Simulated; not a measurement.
Correlation energies from several functionals, in hartree. Species: Mg2+ [Ne]; H 1s1; Ba28+ [Ar] 3d10. Method: non-relativistic Kohn-Sham, LDA (Slater exchange, Perdew-Wang correlation), spin-polarised, spherical densities, point nucleus; computed with a radial shooting solver on a logarithmic mesh with Libxc functionals. Every spin shell is full or empty, so the densities are truly spherical. Functionals are evaluated on that one density, not self-consistently.

functional,Mg2+,H,Ba28+
PW92,-0.81711,-0.021698,-3.3265
VWN5,-0.82130,-0.021658,-3.3392
Wigner,-0.52798,0,-1.5524
Chachiyo,-0.80176,-0.021735,-3.3001
LYP,-0.41143,0,-1.5334
P86,-0.41721,-0.0026280,-1.9872
AM05,-0.73655,-0.018959,-3.0922
OP (B88),-0.41205,0,-1.5410
TPSS,-0.37665,0,-1.6127
revTPSS,-0.38628,0,-1.6252

Run times: 3 timed runs behind this took 0.1 to 0.21 s of wall time each, on one thread (processor not recorded).
